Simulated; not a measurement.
The numbers below are computed, except where a source is named.
Species: Np+. Configuration: [Rn] 5f4 6d1 7s1. Level of theory: Dirac Kohn-Sham, AM05, spin-unpolarised, spherical densities, point nucleus; open shells fill j = l - 1/2 first (a radial shooting solver on a logarithmic mesh with Libxc functionals).

Spin-orbit splittings of the eigenvalues, e(l+1/2) - e(l-1/2), with zeta = 2 splitting/(2l+1) and mean radii in bohr:

shell  occ.  splitting (eV)  zeta (eV)  <r> j=l-1/2  <r> j=l+1/2
2p        6            4037       2692      0.04495      0.05532
3p        6           932.9      621.9       0.1360       0.1546
3d       10           188.2      75.26       0.1332       0.1387
4p        6           244.8      163.2       0.3127       0.3496
4d       10           44.86      17.94       0.3458       0.3568
4f       14           11.80      3.372       0.3449       0.3503
5p        6           58.98      39.32       0.6787       0.7584
5d       10           8.759      3.504       0.8470       0.8752
5f        4          0.9618     0.2748        1.388        1.434
6p        6           9.628      6.419        1.610        1.852
6d        1          0.6156     0.2462        2.844        2.994

Timing: the calculation behind this took 0.32 s on one thread (processor not recorded).
